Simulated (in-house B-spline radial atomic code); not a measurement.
The outermost shell (largest non-relativistic mean radius) with and without relativity; Dirac values are averaged over j. Computed with an all-electron radial atomic-structure program (B-spline basis): non-relativistic Hartree-Fock and Dirac-Hartree-Fock, averages of the configuration (point nuclei without relativity, finite nuclei with it).

For ions that NIST doesn't list, the configuration is carried over from the isoelectronic series.

| ion | configuration | outermost shell | radius non-relativistic (bohr) | radius Dirac (bohr) | radius change (%) | level non-relativistic (eV) | level Dirac (eV) | spin-orbit splitting (eV) |
| --- | --- | --- | --- | --- | --- | --- | --- | --- |
| V4+ | [Ar] 3d1 | 3d | 1.0714 | 1.0748 | 0.32568 | -65.537 | -65.236 | 0.083699 |
| Se4+ | [Ar] 3d10 4s2 | 4s | 1.6448 | 1.621 | -1.448 | -64.852 | -65.824 | - |
| Sr4+ | [Ar] 3d10 4s2 4p4 | 4p | 1.4603 | 1.4519 | -0.57739 | -71.326 | -71.586 | 1.4158 |
| Zr4+ | [Ar] 3d10 4s2 4p6 | 4p | 1.3304 | 1.3218 | -0.64534 | -80.301 | -80.635 | 2.017 |
| Tm4+ | [Xe] 4f11 | 5p | 1.4125 | 1.3697 | -3.0322 | -77.686 | -80.051 | 7.1703 |
| Bi4+ | [Xe] 4f14 5d10 6s1 | 6s | 2.2112 | 1.991 | -9.9565 | -48.544 | -54.524 | - |
| Pu4+ | [Rn] 5f4 | 6p | 1.7464 | 1.6568 | -5.1298 | -64.112 | -67.832 | 12.378 |
| No4+ | [Rn] 5f12 | 6p | 1.5681 | 1.4502 | -7.5185 | -71.535 | -78.809 | 20.754 |
| Db4+ | [Rn] 5f14 6d1 | 6d | 1.9145 | 1.9684 | 2.817 | -45.277 | -43.024 | 1.3767 |
| Og4+ | [Rn] 5f14 6d10 7s2 7p2 | 7p | 2.4347 | 2.2462 | -7.7418 | -43.763 | -47.431 | 14.022 |

Time and hardware: 20 timed runs behind this needed 0.04 to 2.7 s of wall time each (median 0.61 s), on one thread (processor not recorded).
